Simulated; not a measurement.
Species: Md40+. Configuration: [Kr] 4d10 4f14 5s1.

All-electron calculation, scalar-relativistic Kohn-Sham, PBEsol, spin-polarised, spherical densities, finite nucleus; open shells are filled with parallel spins first (spin-orbit coupling, left out, can overturn this in heavy ions); Fermi nuclear charge, rms radius 5.89 fm (estimated from 0.836 A^(1/3) + 0.57 fm). Program: a radial shooting solver on a logarithmic mesh with Libxc functionals.

Energy parts (Ry):
| part | energy |
|---|---|
| total | -69540.9613 |
| kinetic | 85759.2803 |
| electron-nucleus | -173004.6105 |
| Hartree | 18696.0473 |
| exchange-correlation | -991.6784 |

Orbitals (lengths in bohr, moments of r in powers of bohr; <r^-3> diverges for s and p1/2; r(max) is where P^2 peaks):
orbital  occ.  eigenvalue (Ry)  <1/r>      <r^2>  <r^-3>    r(max)
1s up       1        -10848.66  146.7  0.0001988       -  0.006778
1s down     1        -10848.61  146.7  0.0001988       -  0.006778
2s up       1        -2188.799  34.66   0.002930       -   0.04154
2s down     1        -2188.771  34.66   0.002930       -   0.04155
2p up       3        -1772.341  27.28   0.002771   71510   0.03659
2p down     3        -1772.315  27.28   0.002771   71500   0.03659
3s up       1        -643.0254  12.67    0.01876       -    0.1183
3s down     1        -642.9988  12.67    0.01876       -    0.1183
3p up       3        -529.6193  10.63    0.02094   18090    0.1235
3p down     3        -529.5929  10.63    0.02094   18090    0.1235
3d up       5        -445.4608  9.742    0.01756    1831    0.1014
3d down     5        -445.4347  9.742    0.01756    1831    0.1014
4s up       1        -242.6292  5.617    0.08331       -    0.2610
4s down     1        -242.5820  5.618    0.08327       -    0.2610
4p up       3        -205.1166  4.828    0.09887    5163    0.2829
4p down     3        -205.0571  4.830    0.09877    5166    0.2829
4d up       5        -172.6683  4.382     0.1047   492.2    0.2839
4d down     5        -172.5977  4.385     0.1045   492.8    0.2839
4f up       7        -140.6007  4.070    0.09440   116.8    0.2398
4f down     7        -140.5329  4.073    0.09420   117.0    0.2398
5s up       1        -122.0652  2.878     0.2878       -    0.5068
5s down     0        -121.7732  2.880     0.2876       -    0.5065
5p up       0        -107.6082  2.555     0.3410    1838    0.5538
5p down     0        -107.3135  2.555     0.3410    1837    0.5537
6s up       0        -74.33686  1.772     0.7483       -    0.8567
6s down     0        -74.07445  1.774     0.7485       -    0.8561

The highest occupied level is 5s up at -1660.8 eV. The electron density at the nucleus is 1.492e+07 e/bohr^3 (large components only). For comparison, the ionisation energy in NIST's Atomic Spectra Database is 1660 eV (theoretical). In exact Kohn-Sham theory the highest level is minus the ionisation energy, but local and semilocal functionals leave it too shallow, through self-interaction and a potential that decays too fast; potentials with the right tail come closer. The density falls to 0.001 e/bohr^3 at r = 1.07 bohr.

Run time: the run behind this took 0.23 s (wall time) on one thread (processor not recorded).
